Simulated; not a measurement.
Series Cu(acnac)L: r2SCAN-D4/def2-TZVP single points on relaxed structures, gas phase. Binding counts from free atoms in the multiplicity of their measured ground term, without zero-point energy. Names give formal oxidation states. A dash marks a value that wasn't run or was left out as unsound. The structures are stationary points that may keep the symmetry of their start. Remarks come from the PBE and PBE0 runs and from stability tests at other levels; not every state was tested. HOMO above LUMO (over both spins in singlets and doublets, within one spin in higher multiplets; at PBE or PBE0), or a gap under 0.15 eV within one spin, warns that the state may not be the lowest or that an electron is smeared out.

```
                    species  atoms    state            geometry  HOMO (eV)  LUMO (eV)  gap (eV)  vertical triplet (eV)  binding per atom (eV)  point group (within 0.1 Å)                                                                                remarks
Cu(acnac)(C2H2) (C7H10CuNO)     20  singlet     PBE-D4/def2-SVP      -4.90      -1.32      3.58                   2.92                   4.42                           –  restricted SCF unstable in HF, gap within one spin near zero at PBE or PBE0 (triplet)
Cu(acnac)(C2H4) (C7H12CuNO)     22  singlet  r2SCAN-D4/def2-SVP      -4.94      -1.25      3.70                   3.01                   4.34                           –                                                          restricted SCF unstable in HF
Cu(acnac)(C3H6) (C8H14CuNO)     25  singlet     PBE-D4/def2-SVP      -4.89      -1.24      3.65                   2.96                   4.33                           –                                                                                      –
```

Question: Estimate the rows for Cu(acnac)(AsMe3) (C8H17AsCuNO) (singlet, PBE-D4/def2-SVP geometry).

Answer: 
| species | atoms | state | geometry | HOMO (eV) | LUMO (eV) | gap (eV) | vertical triplet (eV) | binding per atom (eV) | point group (within 0.1 Å) | remarks |
| --- | --- | --- | --- | --- | --- | --- | --- | --- | --- | --- |
| Cu(acnac)(AsMe3) (C8H17AsCuNO) | 29 | singlet | PBE-D4/def2-SVP | -4.01 | -1.06 | 2.95 | – | 4.11 | – | gap within one spin near zero at PBE or PBE0 (triplet) |

The gap (eV) runs from 2.95 (Cu(acnac)(AsMe3)) to 3.70 (Cu(acnac)(C2H4)). The vertical triplet (eV) runs from 2.92 (Cu(acnac)(C2H2)) to 3.01 (Cu(acnac)(C2H4)).

Cost: 15 of the runs behind this (inputs of 20 to 29 atoms) took 12 s to 2.6 min of wall time each (median 24 s), on 4 threads of Arm Neoverse V1 or Arm Neoverse V2. Of these: PBE-D4/def2-SVP relaxation (3 runs, 20 to 29 atoms), 20 s to 2.6 min each; r2SCAN-D4/def2-TZVP single point (7 runs, 20 to 29 atoms), 15 to 45 s each; r2SCAN-D4/def2-SVP relaxation (22 atoms), 44 s. Launch command: `dft run in.yaml --threads 4 --pin off --events-out ev --progress --plain --max-ram 6963MiB`. This isn't a like-for-like benchmark. The hosts were shared with other jobs. The program was a development build.
